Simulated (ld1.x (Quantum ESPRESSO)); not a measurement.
**Building the PAW potential for U (PBE, scalar-relativistic).**

ld1.x (Quantum ESPRESSO) 7.5 input, shortened:

```
&input
   title='U', zed=92., rel=1, dft='PBE', iswitch=3,
   config='[Rn] 5f3 6d1 7s1.5 7p0'
 /
 &inputp
   pseudotype=3, lpaw=.true., tm=.true., lloc=-1, rcloc=1.95,
   nlcc=.true., rcore=0.80,
   which_augfun='PSQ', rmatch_augfun_nc=.true.
 /
8
6S  1  0   2.00   0.00  1.95  2.10  0.0
7S  2  0   1.50   0.00  1.95  2.10  0.0
6P  2  1   6.00   0.00  3.00  3.30  0.0
7P  3  1   0.00   0.00  3.00  3.30  0.0
6D  3  2   1.00   0.00  3.25  4.25  0.0
6D  3  2   0.00   0.60  3.25  4.25  0.0
5F  4  3   3.00   0.00  1.40  1.55  0.0
5F  4  3   0.00   0.15  1.40  1.55  0.0
 &test
   configts(1)='5f3 6s2 6p6 6d1 7s1.5 7p0'
 /
```

**Question.** Does the generator finish with these settings?

**Answer.** Yes, a potential is produced and its reference levels are reproduced.

**Question.** Is the overlap operator S = 1 + Σ q|β⟩⟨β| positive definite (Bessel basis up to 400 Ry)?

**Answer.** No: its lowest eigenvalue is -0.304, in the p channel, so the generalised eigenproblem breaks down once the basis is large enough.

Its largest configuration-test error is +6.1 meV (5f3 6s2 6p6 6d1 7s0 7p0). Test run stopped at test 4 of 7 (negative rho).

The ghost test of this file was not conclusive. Its overlap operator is not positive definite in a basis up to 400 Ry (lowest eigenvalue p -0.30), so the file is unfit for use: the generalised eigenproblem breaks down once the basis is large enough, and its test numbers describe a broken file.

Time and hardware: the calculation behind this took 4.2 s of wall time on one thread (processor not recorded).
